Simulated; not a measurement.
Reaction (formal hydrolysis of the Si–O bond): `BO[SiH2]C#C` + H₂O → `C#C[SiH2]O` + `BO`

Computed with an electronic-structure code on PBE0-D4/def2-TZVP structures; ΔE is electronic, products minus reactants. CBS: MP2 limit from def2 TZ/QZ plus the TZ coupled-cluster correction, frozen cores. This one scheme is used for every species. DFT in def2-TZVPP. HSE06 is defined as in plane-wave codes. Each species was taken in one conformer, which may not be the lowest.

`BO[SiH2]C#C`:

```xyz
10

B     1.567    0.230   -1.550
O     0.904   -0.535   -0.659
Si    0.303   -0.198    0.844
C    -1.513   -0.174    0.760
C    -2.718   -0.149    0.729
H     1.829    1.374   -1.284
H     1.881   -0.267   -2.594
H     0.740   -1.278    1.754
H     0.792    1.124    1.303
H    -3.784   -0.128    0.697
```

H₂O:

Cartesian coordinates in Å:
```
O 0.036 -0.083 0.378
H -0.750 -0.167 -0.165
H 0.714 0.251 -0.214
```

`C#C[SiH2]O`:

```xyz
8

C     0.274   -2.120   -0.312
C     0.218   -0.956   -0.001
Si    0.143    0.814    0.450
O    -1.119    1.563   -0.286
H     0.323   -3.151   -0.583
H     1.445    1.416    0.067
H    -0.089    0.952    1.902
H    -1.195    1.482   -1.237
```

`BO`:

```xyz
5

B     0.036    0.393   -0.145
O    -0.386   -0.886   -0.141
H    -0.329    1.079   -1.055
H     0.745    0.807    0.732
H    -0.066   -1.393    0.610
```

| level | ΔE (kJ/mol) |
| --- | --- |
| r2SCANh-D4 | -9.5 |
| HSE06-D4 | -9.1 |
| HF/def2-TZVPP | -6.0 |
| MP2/CBS(def2) | -3.1 |

Task: What does CCSD(T)/CBS give? (Best estimate.)

Result: the program gave: -3.4 kJ/mol. The listed levels differ from it by -6.1, -5.7, -2.6, 0.3 kJ/mol.

Largest T1 diagnostic among the species: 0.014.

Leaving LDA and LC-ωPBE aside and taking each functional with its dispersion term where it has one, the values, not all of them listed here, spread over 6.6 kJ/mol, from PBE-D4 to BHLYP-D4. At CCSD(T), def2-SVP lies −10.6 kJ/mol from the extrapolated value and def2-TZVPP −3.2 kJ/mol.

CCSD(T)/CBS has its own doubt, a few kJ/mol and more with outer-core shells, so smaller differences from it don't rank the levels.

Wall times of runs on species here (3 to 10 atoms): HSE06-D4/def2-TZVPP single point, 0.86 s; PBE-D4/def2-TZVPP single point (4 runs), 0.25 to 2.7 s each; BHLYP-D4/def2-TZVPP single point (4 runs), 0.25 to 3.2 s each; LC-wPBE/def2-TZVPP single point (2 runs), 2.5 to 3 s each; PBE0-D4/def2-TZVP relaxation (4 runs), 0.8 to 25 s each; PBE0-D4/def2-TZVP vibrational analysis (4 runs), 0.8 s to 2.5 min each. They ran on 2 threads of Arm Neoverse V1 or Intel Xeon Platinum 8488C (where recorded). Some hosts were shared, so the times are rough. The program was a development build.
